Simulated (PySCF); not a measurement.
The PySCF input:
```python
from pyscf import gto, scf, dft

mol = gto.Mole()
mol.atom = '''
    C     1.34537930   -1.33312922    0.05780935
    C     0.43549442   -0.38020547    0.00588028
    Br    0.97477863    1.38553052   -0.54604161
    C    -1.02101888   -0.45681133    0.32330408
    C    -1.49991966   -1.83697002    0.76645490
    C    -2.99358343   -1.82162973    1.06849730
    H     1.09035010   -2.33329943    0.36010677
    H     2.37507951   -1.15442006   -0.19773890
    H    -1.24199064    0.27380030    1.10897463
    H    -1.58430449   -0.14414520   -0.56261314
    H    -0.95289406   -2.14327533    1.66035898
    H    -1.29752467   -2.56404948   -0.02254205
    H    -3.21655356   -1.11433879    1.86433344
    H    -3.56032311   -1.53406163    0.18563716
    H    -3.32720153   -2.80730405    1.38326405
'''
mol.basis = 'pcseg-0'
mol.verbose = 4
mol.max_memory = 1800
mol.build()

mf = dft.RKS(mol)
mf.xc = 'pbe0'
mf = mf.density_fit(auxbasis='def2-universal-jkfit')
mf.kernel()
```

Task: What dipole moment does DF-PBE0/pcseg-0 (PySCF) give?

Result: 2.03 D

Task: Estimate the HOMO-LUMO gap that DF-PBE0/pcseg-0 returns for this input.

Result: 7.48 eV

Task: What Mulliken (on the basis functions themselves) charges in atom order does DF-PBE0/pcseg-0 give?

Result: C1 -0.34, C2 -0.35, Br3 0.11, C4 -0.44, C5 -0.56, C6 -0.62, H7 0.23, H8 0.23, H9 0.26, H10 0.26, H11 0.25, H12 0.25, H13 0.23, H14 0.23, H15 0.24

Task: Give the HOMO energy at the level DF-PBE0/pcseg-0.

Result: -7.23 eV

Task: What number of basis functions does DF-PBE0/pcseg-0 give?

Result: 85

Task: What is the computed nuclear repulsion energy (DF-PBE0/pcseg-0)?

Result: 388.4253 Eh
